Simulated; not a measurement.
Program: an electronic-structure code.

Input:

```yaml
crystal:
  periodic: [false, false, false]
  atoms:
    - { symbol: B, position_ang: [-0.050057, -0.564356, -0.201941] }
    - { symbol: Cl, position_ang: [0.04739, -0.643584, 1.61491] }
    - { symbol: O, position_ang: [1.070852, -0.60047, -0.919262] }
    - { symbol: H, position_ang: [1.878458, -0.636014, -0.433397] }
    - { symbol: O, position_ang: [-1.242004, -0.504723, -0.791574] }
    - { symbol: H, position_ang: [-1.991513, -0.47308, -0.219926] }
    - { symbol: F, position_ang: [0.092185, 2.48627, 0.899543] }
    - { symbol: H, position_ang: [0.11379, 1.866057, 1.555947] }
basis:
  gaussian: { orbitals: def2-SVP }
hamiltonian:
  xc: hf
neb:
  order_check: false
  images: 0
  f_tol: 0.05
  max_iterations: 8
  initial_path: linear
  final_atoms:
    - { symbol: B, position_ang: [-0.02060291, 0.34836801, -0.47233272] }
    - { symbol: Cl, position_ang: [0.11521166, 0.29684584, 3.18421147] }
    - { symbol: O, position_ang: [1.14019711, -0.24150325, -0.80640677] }
    - { symbol: H, position_ang: [1.10091463, -1.10752865, -1.17520864] }
    - { symbol: O, position_ang: [-1.25574333, -0.15434425, -0.64180673] }
    - { symbol: H, position_ang: [-1.32980782, -1.02056616, -1.00458207] }
    - { symbol: F, position_ang: [0.0597636, 1.55123669, 0.07262902] }
    - { symbol: H, position_ang: [0.10916807, 1.25759178, 2.34779643] }
```

Launched with:

```bash
$ dft run input.yaml --threads 1 --pin off --max-ram 2048MiB --backend cpu --events-out ev --progress --plain --runs-dir out
```

Problem. What does the program answer?

Solution. The program refused the input.

```
Error: invalid value for `neb.images`: must be ≥ 1; got 0
```

Run time: the run behind this (8 atoms in its input) lasted 0.05 s of wall time on one thread of AMD EPYC 7R43 (Zen 3). The host was shared, and the program was a development build.
